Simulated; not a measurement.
Reaction (ligand exchange at a Mo–C bond): `[CH3][Mo](=[NH])(=[NH])[Cl]` + H–F → `[NH]=[Mo](=[NH])([F])[Cl]` + CH₄

Program: an electronic-structure code. Geometries: PBE0-D4/def2-TZVP. ΔE: electronic, gas phase. CCSD(T)/CBS adds triple-zeta CCSD(T) − MP2 to the extrapolated MP2 energy (def2 sets, frozen cores). This one scheme is used for every species. DFT in def2-TZVPP. def2 core potentials past Kr. For Mo outer-core shells are correlated without core-valence functions, which leaves a few kJ/mol of doubt a bond. Each species was taken in one conformer, which may not be the lowest.

CCSD(T)/CBS gives -1.18 eV.

**Question.** Another level gave -1.38 eV. Which?
A. BLYP/def2-TZVPP
B. SCS-MP2/def2-TZVPP
C. revPBE/def2-TZVPP
D. PBE-D4/def2-TZVPP

**Answer.** D. PBE-D4 -1.38, revPBE -1.46, SCS-MP2/def2-TZVPP -1.22, BLYP -1.56 eV.

Largest T1 diagnostic among the species: 0.021, so the coupled-cluster value is less sure than usual.

From PBE to PBE0 (25 % exact exchange), in def2-TZVPP and without D4, ΔE moves by +0.09 eV. At CCSD(T), def2-SVP lies −0.19 eV from the extrapolated value and def2-TZVPP −0.02 eV.

CCSD(T)/CBS has its own doubt, a few kJ/mol and more with outer-core shells, so smaller differences from it don't rank the levels.

Wall-clock times of runs on species here (2 to 10 atoms): PBE-D4/def2-TZVPP single point (4 runs), 0.2 to 2.8 s each; PBE0-D4/def2-TZVP vibrational analysis (4 runs), 1.2 s to 1.7 min each. They ran on 2 to 4 threads of Intel Xeon 6975P-C (where recorded). Some hosts were shared, so the times are rough. The program was a development build.
